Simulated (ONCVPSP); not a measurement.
## What one change does to a pseudopotential (Np, ONCV)

ONCVPSP 4.0.1 input, shortened (lines: element, Z, core and valence counts, functional; n l f; lmax; l rc ep ncon nbas qcut; lloc lpopt rc5 dvloc0; l nproj debl; icmod fcfact rcfact), PBE, fully relativistic:

```
  Np 93.00   13    5        4      upf
    1    0    2.00
    2    0    2.00
    2    1    6.00
    3    0    2.00
    3    1    6.00
    3    2   10.00
    4    0    2.00
    4    1    6.00
    4    2   10.00
    4    3   14.00
    5    0    2.00
    5    1    6.00
    5    2   10.00
    5    3    4.00
    6    0    2.00
    6    1    6.00
    6    2    1.00
    7    0    1.00
    3
    0    2.35    0.00    3    7    5.50
    1    2.35    0.00    3    7    6.10
    2    3.30    0.00    5   10    3.80
    3    1.45    0.00    4    8   13.70
    4    2    0.95    0.00
    0    2    2.20
    1    1    3.00
    2    3    0.70
    3    1    4.00
    3    6.00    1.40
```

Open shells are filled in proportion to 2j + 1.

Change: core correction Teter function fitted to the true core (icmod 2), fcfact 0.4.

Cutoffs: the cutoffs (Ha) at which the residual kinetic energy of the hardest occupied pseudo-wave falls to 1 and 0.1 mHa per electron; they do not see the model core or the augmentation charge, which bear on the density cutoff. Errors are all-electron minus pseudo energies relative to the spin-unpolarised reference configuration.

Q: What does the change do?

A: The potential gets neither clearly harder nor softer (59 Ha and 69 Ha → 59 Ha and 69 Ha); both files keep a bound ghost (p, s); of the 4 tests that both files solve, the error grows in 0 and shrinks in 4 by more than 15 % and 0.3 meV (median size 4.6 → 0.6 meV). A model core, the more so a compact one, raises the density cutoff, which this test does not measure.

| quantity | base | changed |
| --- | --- | --- |
| cutoff, loose | 59 Ha | 59 Ha |
| cutoff, tight | 69 Ha | 69 Ha |
| bound ghosts | s, p3/2, p1/2 | s, p3/2, p1/2 |
| GHOST(+) flags under 300 eV | d5/2 at 87.5 eV, d3/2 at 101.6 eV | d5/2 at 87.5 eV, d3/2 at 101.6 eV |
| error for 5f4 6s2 6p6 6d1 7s2, meV [ΔE -6.83 eV] | -0.8 | -0.5 |
| error for 5f4 6s2 6p6 6d1 7s0, meV [ΔE 12.26 eV] | -1.5 | -0.5 |
| error for 5f4 6s2 6p6 6d0 7s0, meV [ΔE 30.57 eV] | -7.6 | -0.7 |
| error for 5f4 6s2 6p6 6d2 7s0, meV [ΔE 1.65 eV] | -12 | -10 |
| s: phases at 2.39 bohr within 0.05 rad from the reference energy up to (Ha; the scan ends near 5) | 4.1 | 4.1 |
| p3/2: phases at 2.39 bohr within 0.05 rad from the reference energy up to (Ha; the scan ends near 5) | n/a | n/a |
| p1/2: phases at 2.39 bohr within 0.05 rad from the reference energy up to (Ha; the scan ends near 5) | 0.4 | 0.4 |
| d5/2: phases at 3.34 bohr within 0.05 rad from the reference energy up to (Ha; the scan ends near 5) | 3.1 | 3.1 |
| d3/2: phases at 3.34 bohr within 0.05 rad from the reference energy up to (Ha; the scan ends near 5) | 3.3 | 3.3 |
| f7/2: phases at 1.47 bohr within 0.05 rad from the reference energy up to (Ha; the scan ends near 5) | to the end of the scan | to the end of the scan |
| f5/2: phases at 1.47 bohr within 0.05 rad from the reference energy up to (Ha; the scan ends near 5) | to the end of the scan | to the end of the scan |
| rms error of d²Exc/dni dnj with the model core, mHa | 2.69 | 3.23 |

 A true bound ghost makes a file unfit for plane-wave use even where its test errors are small: the radial tests pick states by their node count and pass the ghost by.

The phases are scanned on a grid, which can step over a narrow ghost, so a range of agreement may be shorter than given.

Cost: of two timed runs behind this, the shorter took 9.4 s of wall time and the longer 9.8 s, on one thread (processor not recorded).
